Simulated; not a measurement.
`[AlH2][SiH2][GeH3]` + `N=C=CO` → `N=C=C[O][AlH2]` + `[SiH3][GeH3]`  (cleavage of the Al–Si bond)

Gas-phase electronic energies from the program, PBE0-D4/def2-TZVP geometries. CBS: MP2 limit from def2 TZ/QZ plus the TZ coupled-cluster correction, frozen cores. DFT in def2-TZVPP. For Ge outer-core shells are correlated without core-valence functions, which leaves a few kJ/mol of doubt a bond. Scalar relativity is left out up to krypton. One conformer a species, not always the lowest.

| level | ΔE (kcal/mol) | difference from CCSD(T)/CBS |
| --- | --- | --- |
| r2SCAN0-D4 | -31.0 | 0.6 |
| PBE-QIDH | -30.3 | 1.3 |
| CAM-B3LYP | -34.4 | -2.8 |
| RPA@PBE/def2-TZVPP | -31.5 | 0.1 |
| MP2/def2-SVP | -34.3 | -2.7 |
| CCSD/def2-SVP | -32.8 | -1.2 |
| MP2/def2-TZVPP | -33.8 | -2.2 |
| SCS-MP2/def2-TZVPP | -34.3 | -2.7 |
| CCSD/def2-TZVPP | -32.1 | -0.5 |
| CCSD/CBS(def2) | -32.1 | -0.5 |
| CCSD(T)/CBS | -31.6 | 0 |

Largest T1 diagnostic among the species: 0.015.

At CCSD(T), def2-SVP lies −1.1 kcal/mol from the extrapolated value and def2-TZVPP −0.1 kcal/mol. In def2-TZVPP, CCSD(T) changes the Hartree–Fock value by +3.9 kcal/mol (the triples alone add +0.5 kcal/mol) and MP2 changes it by +1.7 kcal/mol. Leaving LDA and LC-ωPBE aside and taking each functional with its dispersion term where it has one, the values, not all of them listed here, spread over 7.5 kcal/mol, from CAM-B3LYP-D4 to PBE-D4. LDA lies −1.3 kcal/mol from PBE without D4.

CCSD(T)/CBS has its own doubt, a few kJ/mol and more with outer-core shells, so smaller differences from it don't rank the levels.

Wall-clock times of runs on species here (7 to 10 atoms): PBE-D4/def2-TZVPP single point (4 runs), 0.8 to 3.3 s each; CAM-B3LYP-D4/def2-TZVPP single point (4 runs), 1.1 to 4.9 s each; r2SCAN0-D4/def2-TZVPP single point (4 runs), 1.4 to 7.5 s each; PBE0-D4/def2-TZVP vibrational analysis (4 runs), 26 s to 2.7 min each. They ran on 2 threads of Arm Neoverse N1 or Arm Neoverse V2 (where recorded). Some hosts were shared, and the program was a development build.
